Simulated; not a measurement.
Species: Lr LXVI. Configuration: [Kr] 4d2. All-electron calculation, scalar-relativistic Kohn-Sham, BLYP, spin-polarised, spherical densities, finite nucleus; open shells are filled with parallel spins first (spin-orbit coupling, left out, can overturn this in heavy ions); Fermi nuclear charge, rms radius 5.95 fm (estimated from 0.836 A^(1/3) + 0.57 fm). Program: a radial shooting solver on a logarithmic mesh with Libxc functionals.

Normalised radial functions P(r) = r R(r), r in bohr:

```
   r/bohr * 4p up, o 4d up (the largest magnitude, 2.24, reaches the edge; | marks zero, & curves that meet)
 0.000489                             &
0.0006217                             &
 0.000784                             &
0.0009966                             &
 0.001257                             &
 0.001598                             o*
 0.002015                             o*
 0.002562                             o*
  0.00323                             o*
 0.004107                             o *
 0.005179                             o  *
 0.006584                             o   *
 0.008303                             o    *
  0.01056                             |o     *
  0.01331                             |o       *
  0.01692                             | o        *
  0.02134                             |  o         *
  0.02713                             |    o       *
  0.03421                             |       o  *
  0.04349                             |     *     o
  0.05485                           * |              o
  0.06973                  *          |                 o
  0.08864            *                |               o
   0.1118             *               |         o
   0.1421                         * o |
   0.1792             o               |            *
   0.2278   o                         |                         *
   0.2873   o                         |                          *
   0.3653            o                |                 *
   0.4606                     o       |      *
   0.5856                           o | *
   0.7385                             &
```

4p up: eigenvalue -4921.3 eV, 2 radial nodes at r = 0.0516, 0.150 bohr, <r> = 0.262 bohr, 90 % of the charge inside 0.374 bohr. 4d up: eigenvalue -4448.4 eV, 1 radial node at r = 0.136 bohr, <r> = 0.260 bohr, 90 % of the charge inside 0.378 bohr.

Cost: the run behind this took 0.19 s on one thread (processor not recorded).
